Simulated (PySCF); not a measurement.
Static response to an electric field

Species: Ru(C5H4Me)(dmpd), C13H18Ru (singlet state).
Geometry (PBE0-D3(BJ)/def2-SVP, Å), atoms numbered from 1 in this order:
```xyz
32
C13H18Ru angstrom
Ru    -0.028    0.000    0.119
C     -0.963    0.685    1.945
C     -2.172    1.552    2.063
C     -0.929   -0.751    1.957
C      0.428   -1.187    1.966
C      1.258   -0.030    1.952
C      0.410    1.115    1.935
H     -2.011    2.520    1.569
H     -2.424    1.746    3.120
H     -3.043    1.077    1.589
H     -1.806   -1.399    1.967
H      0.769   -2.222    1.971
H      2.347   -0.021    1.951
H      0.740    2.154    1.931
C     -1.530   -0.660   -1.252
C     -0.304   -1.352   -1.519
C     -0.228   -2.852   -1.423
C      0.908   -0.626   -1.742
C      1.094    0.776   -1.532
C      2.502    1.301   -1.445
C     -0.026    1.629   -1.264
H     -2.340   -1.292   -0.868
H     -0.494   -3.311   -2.390
H      0.777   -3.201   -1.144
H     -0.944   -3.227   -0.677
H      1.820   -1.226   -1.835
H      2.812    1.724   -2.415
H      3.222    0.518   -1.166
H      2.565    2.110   -0.703
H      0.237    2.625   -0.887
H     -1.889    0.131   -1.912
H     -0.898    1.643   -1.920
```

Level: wB97X-D/def2-SVPD (PySCF), static field, nuclei fixed, core orbitals frozen in the response. The polarisability tensor in these axes (au):

```
x   162.46   5.57  -9.09
y     5.57 168.32   6.42
z    -9.09   6.42 189.94
```

Q: Diagonalise the tensor; give its mean and Δα, where Δα² is half the sum of the squared differences of the eigenvalues.

A: Principal values 155.51, 171.66 and 193.54 au; mean 173.57 au = 25.72 Å³ = 28.62 × 10⁻⁴⁰ C²·m²/J; Δα = 33.06 au (19 % of the mean).

Q: What is the dipole moment, and where does it point?

A: (0.80, -0.53, 0.49) D, 1.07 D in size, pointing from the negative to the positive side. Measured along this direction, the outermost atoms are H32 and H31 at the negative end and H13 and H12 at the positive end.

Q: What molar refraction does this α imply?

A: Lorentz–Lorenz: R = (4π/3)N_A α = 2.5225 cm³/(mol·Å³) × 25.72 Å³ = 64.9 cm³/mol, in the limit of long wavelengths.

Q: Along which axes do the principal values lie, and how far do the nuclei extend along each?

A: Largest value along (-0.24, 0.19, 0.95), where the nuclei span 6.67 Å; middle along (0.54, 0.84, -0.03), 6.39 Å; least along (0.81, -0.50, 0.31), 5.01 Å. The response follows the extents in order.

Q: Rayleigh depolarisation ratio (linearly polarised light, static tensor)?

A: ρ = 3Δα²/(45ᾱ² + 4Δα²) = 3279.0/(1355726 + 4372.1) = 0.00241.

Geometry: PBE0-D3(BJ)/def2-SVP; no solvent, vibrations or thermal averaging. Atoms past krypton carry effective core potentials; spin–orbit coupling is left out.

Timing: the TDDFT wB97X-D/def2-SVPD run behind this (32 atoms in its input) took 2.9 min of wall time on 2 threads of AMD EPYC 9R45, with a peak memory of 4 GiB. The host was shared with other jobs.
